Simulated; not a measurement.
Harmonic frequencies (cm⁻¹) at PBE0-D4/def2-TZVP from the program: 66, 119, 119, 265, 293, 294, 351, 433, 432, 499, 499, 512, 539, 571, 572, 1553, 1553, 1558, 3528, 3528, 3529, 3611, 3611, 3611.

Each molecule was computed in one conformer, which needn't be the lowest.

Which molecule is it?
A. `[NH2][Y]([NH2])[NH2]`
B. `[CH3][Y]([CH3])[Cl]`
C. `[CH3][Y]([NH2])[NH2]`
D. `C[O][Y]([NH2])[NH2]`

A.

Wall times of runs on species here: PBE0-D4/def2-TZVP vibrational analysis (4 runs), 95 s to 7 min each. They ran on 4 threads of various AMD EPYC and Arm Neoverse processors. Shared hosts; development build.
